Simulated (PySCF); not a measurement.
A PySCF script (with the pyscf-properties extension) for the NMR shieldings of `C=C=CBr`, C$_{3}$H$_{3}$Br, on a GFN2-xTB geometry:

```python
import basis_set_exchange as bse
import numpy as np
from pyscf import gto, dft
from pyscf.prop import nmr

atoms = """
C    -1.367340    0.015661    0.014551
C    -0.080330   -0.115738    0.018089
C     1.208516   -0.210798    0.015783
Br    2.339235    1.311380   -0.277656
H    -1.945502   -0.101898   -0.887929
H    -1.916552    0.225247    0.918418
H     1.765308   -1.118950    0.171666
"""
names = dict.fromkeys(["C", "Br", "H"], "pcSseg-1")
basis = {el: gto.basis.parse(bse.get_basis(n, elements=[el], fmt="nwchem")) for el, n in names.items()}
mol = gto.M(atom=atoms, basis=basis, charge=0, verbose=0)
mf = dft.RKS(mol, xc="PBE0")
mf.grids.level = 2
mf.grids.alignment = dft.numint.BLKSIZE   # the property module wants whole blocks of grid points
mf.conv_tol = 1e-9
mf.kernel()

calc = nmr.RKS(mf)   # GIAO
C = mf.mo_coeff
Co = C[:, mf.mo_occ > 0]
resp = mf.gen_response(singlet=True, hermi=2)
def vind(x):   # induced exchange potential for any number of trial vectors
    d = np.einsum("pi,xij,qj->xpq", C, 2 * x.reshape(-1, C.shape[1], Co.shape[1]), Co, optimize=True)
    return np.einsum("xpq,pi,qj->xij", resp(d - d.transpose(0, 2, 1)), C, Co, optimize=True).ravel()
mo1, _ = nmr.rhf.solve_mo1(calc, with_cphf=vind)
sigma = calc.kernel(mo1)
for i, s in enumerate(sigma):   # ppm
    w = np.linalg.eigvalsh((s + s.T) / 2)
    print("%2d %-2s iso %8.1f  s11 %8.1f  s22 %8.1f  s33 %8.1f" % (i, mol.atom_pure_symbol(i), w.mean(), *w))
```

Question: What does it print?

Answer: 
```
 0 C  iso     98.5  s11      9.5  s22    115.2  s33    170.9
 1 C  iso    -34.0  s11    -60.1  s22    -50.9  s33      8.9
 2 C  iso     89.6  s11     22.6  s22    100.3  s33    145.8
 3 Br iso   2105.8  s11   1690.7  s22   1770.5  s33   2856.2
 4 H  iso     26.2  s11     24.4  s22     24.7  s33     29.6
 5 H  iso     26.2  s11     24.4  s22     24.7  s33     29.6
 6 H  iso     25.5  s11     20.4  s22     24.5  s33     31.7
```

These numbers come from an equivalent density-fitted implementation of the same equations, which agrees with the script to about 0.01 ppm for H and up to a few tenths of a ppm for heavy atoms, so last digits may differ.

Relativistic effects, spin–orbit coupling among them, are left out; they matter for Br and for the light atoms bonded to it.

Size and cost of the density-fitted run: 107 basis functions, 10 s wall time on 1 thread of an Intel Xeon, shared host; peak memory 0.65 GiB.
